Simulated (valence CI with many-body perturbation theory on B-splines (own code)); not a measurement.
# Hs XCVI: electric-dipole lines

Level of theory: relativistic CI+MBPT: three valence electrons over a frozen Dirac-Fock core [Ne], radial functions for each j: 11 s, 11 p, 10 d, 8 f, 5 g, 2 h, with the one-electron correlation potential Σ1 (screened to all orders), the two-electron term Σ2, the three-electron term Σ3, Breit, model QED; selected single and double excitations, second order for the rest, scaled by the run's own slope (own B-spline code, finite nucleus).

The last digits are not significant, and no measured levels were compared; by estimate large intervals hold to a few tenths of a per cent, small ones and those within an open d or f shell to about a per cent.

Lines 1 to 50 of 571 in falling wavelength, among levels below 740.25 Ry, chosen from the strongest by gf and those to the six lowest levels. Wavelengths and rates use the calculated energies. Electric multipoles are in the length gauge with retardation, E1 and E2 with the static RPA response of the core. Weak lines are less certain than strong ones. Lines between different terms over intervals too small for the method are left out, as are lines whose strength nearly cancels. Where a level lies close to another of its J and parity, the split of strength between their lines is uncertain. The highest levels of a list are the least certain.

Levels are named by their leading jj configuration (3d3/2^4 stands for four electrons in 3d with j = 3/2), which in mixed levels can hold well under half, so a name can repeat and another be missing. Letters in brackets count levels of one name in rising energy.

```tsv
λ vac (nm)	Upper	Lower	A (s⁻¹)	S (a.u.)
7.651	(3s^2 4f7/2) J=7/2	(3s^2 4d5/2) J=5/2	3.98e+10	7.04e-02
7.430	(3s 3p1/2 4f7/2) J=7/2	(3s 3p1/2 4d5/2) J=5/2 [a]	5.48e+10	8.87e-02
4.744	(3s 3p1/2 3p3/2) J=3/2 [a]	(3s^2 3p3/2) J=3/2	4.00e+09	8.43e-04
4.589	(3s 3p1/2 4f5/2) J=7/2	(3s 3p1/2 4d3/2) J=5/2	2.43e+11	9.29e-02
4.511	(3s^2 4f5/2) J=5/2	(3s^2 4d3/2) J=3/2	9.02e+10	2.45e-02
4.494	(3s 3p1/2 4f5/2) J=3/2	(3s 3p1/2 4d3/2) J=1/2	1.29e+11	2.31e-02
4.488	(3s 3p1/2 4f5/2) J=5/2 [a]	(3s 3p1/2 4d3/2) J=3/2 [a]	2.26e+11	6.06e-02
4.421	(3s 3p1/2 4f5/2) J=5/2 [b]	(3s 3p1/2 4d3/2) J=3/2 [b]	2.00e+11	5.12e-02
4.358	(3s 3p1/2 3d3/2) J=3/2 [a]	(3s 3p1/2 3p3/2) J=3/2 [b]	3.37e+09	5.50e-04
4.307	(3s 3p1/2 4d5/2) J=7/2	(3s^2 4d5/2) J=5/2	1.94e+11	6.13e-02
4.242	(3s 3p1/2 3p3/2) J=5/2	(3s^2 3p3/2) J=3/2	4.08e+10	9.23e-03
4.176	(3s 3p1/2 4d3/2) J=5/2	(3s^2 4d3/2) J=3/2	2.25e+11	4.85e-02
4.139	(3p1/2 3d5/2^2) J=9/2	(3s 3d5/2^2) J=7/2	7.31e+10	2.56e-02
4.047	(3s 3p1/2 3d3/2) J=3/2 [a]	(3s 3p1/2 3p3/2) J=5/2	3.42e+09	4.47e-04
3.947	(3s 3p1/2 3p3/2) J=3/2 [b]	(3s^2 3p3/2) J=3/2	6.53e+10	7.93e-03
3.915	(3s 3p1/2^2) J=1/2	(3s^2 3p1/2) J=1/2	1.05e+11	6.21e-03
3.898	(3s 3p1/2 3d3/2) J=5/2	(3s 3p1/2 3p3/2) J=3/2 [b]	3.05e+10	5.35e-03
3.835	(3p1/2^2 3p3/2) J=3/2	(3s 3p1/2 3p3/2) J=3/2 [b]	9.31e+10	1.04e-02
3.760	(3p1/2 3d5/2^2) J=7/2	(3s 3d5/2^2) J=9/2	9.92e+10	2.08e-02
3.755	(3p1/2 3d3/2 3d5/2) J=7/2 [b]	(3s 3d3/2 3d5/2) J=9/2	8.79e+10	1.84e-02
3.732	(3s 3p1/2 4d5/2) J=5/2 [b]	(3s 3p1/2 4p3/2) J=3/2 [b]	5.58e+11	8.58e-02
3.712	(3s 3p1/2 4d5/2) J=5/2 [a]	(3s 3p1/2 4p3/2) J=3/2 [a]	6.71e+11	1.02e-01
3.676	(3s 3p1/2 3d3/2) J=3/2 [a]	(3s 3p1/2 3p3/2) J=3/2 [a]	2.24e+10	2.20e-03
3.656	(3s^2 4d5/2) J=5/2	(3s^2 4p3/2) J=3/2	7.77e+11	1.12e-01
3.647	(3s 3p1/2 3d3/2) J=5/2	(3s 3p1/2 3p3/2) J=5/2	2.09e+10	3.00e-03
3.643	(3s 3p1/2 4d5/2) J=7/2	(3s 3p1/2 4p3/2) J=5/2	4.83e+11	9.23e-02
3.628	(3s 3p1/2 3p3/2) J=1/2	(3s^2 3p3/2) J=3/2	7.63e+10	3.60e-03
3.627	(3s 3p1/2 4d5/2) J=5/2 [b]	(3s 3p1/2 4p3/2) J=5/2	1.70e+11	2.41e-02
3.592	(3p1/2^2 3p3/2) J=3/2	(3s 3p1/2 3p3/2) J=5/2	1.35e+11	1.24e-02
3.579	(3p1/2 3p3/2 3d5/2) J=7/2	(3s 3p3/2 3d5/2) J=9/2	1.15e+11	2.08e-02
3.558	(3p1/2^2 3d5/2) J=5/2	(3s 3p1/2 3d5/2) J=7/2	1.54e+11	2.05e-02
3.530	(3s 3p1/2 4d5/2) J=3/2	(3s 3p1/2 4p3/2) J=1/2	5.54e+11	4.81e-02
3.529	(3p1/2 3p3/2 3d5/2) J=9/2	(3s 3p3/2 3d5/2) J=9/2	8.05e+10	1.75e-02
3.509	(3s 3p1/2 4d5/2) J=3/2	(3s 3p1/2 4p3/2) J=3/2 [b]	3.02e+11	2.57e-02
3.372	(3s 3p1/2 3d3/2) J=1/2	(3s 3p1/2 3p3/2) J=3/2 [b]	7.41e+09	2.80e-04
3.297	(3p1/2^2 3p3/2) J=3/2	(3s 3p1/2 3p3/2) J=3/2 [a]	2.12e+10	1.50e-03
3.152	(3s 3p1/2 3d3/2) J=3/2 [b]	(3s 3p1/2 3p3/2) J=3/2 [b]	1.76e+09	1.09e-04
2.986	(3s 3p1/2 3d3/2) J=3/2 [b]	(3s 3p1/2 3p3/2) J=5/2	3.89e+10	2.05e-03
2.948	(3s 3p1/2 3d3/2) J=1/2	(3s 3p1/2 3p3/2) J=3/2 [a]	1.36e+10	3.44e-04
1.654	(3p3/2 3d5/2^2) J=5/2 [a]	(3p3/2^2 3d5/2) J=3/2	6.60e+11	8.85e-03
1.651	(3p1/2 3d5/2^2) J=9/2	(3s 3d3/2 3d5/2) J=7/2 [c]	4.66e+11	1.03e-02
1.602	(3s 3d5/2^2) J=5/2	(3s 3p3/2 3d5/2) J=3/2 [b]	6.24e+11	7.60e-03
1.595	(3s 3d5/2^2) J=9/2	(3s 3p3/2 3d5/2) J=7/2 [b]	5.62e+11	1.12e-02
1.589	(3d3/2 3d5/2^2) J=7/2 [a]	(3p3/2 3d3/2 3d5/2) J=5/2 [c]	1.35e+12	2.13e-02
1.585	(3p1/2 3d3/2 3d5/2) J=7/2 [b]	(3s 3d3/2^2) J=5/2	6.28e+11	9.88e-03
1.581	(3p1/2 3d5/2^2) J=9/2	(3s 3d3/2 3d5/2) J=7/2 [b]	8.73e+11	1.70e-02
1.580	(3s 3d5/2^2) J=7/2	(3s 3p3/2 3d5/2) J=5/2 [b]	2.95e+12	4.60e-02
1.574	(3d3/2 3d5/2^2) J=9/2	(3p3/2 3d3/2 3d5/2) J=7/2 [c]	2.62e+12	5.04e-02
1.572	(3d3/2 3d5/2^2) J=7/2 [b]	(3p3/2 3d3/2 3d5/2) J=5/2 [d]	1.29e+12	1.98e-02
1.566	(3p3/2 3d5/2^2) J=11/2	(3p3/2^2 3d5/2) J=9/2	1.29e+12	2.92e-02
```

The calculation behind this needed 89 s (wall time) on one thread of Arm Neoverse V1. The host was shared with other jobs.
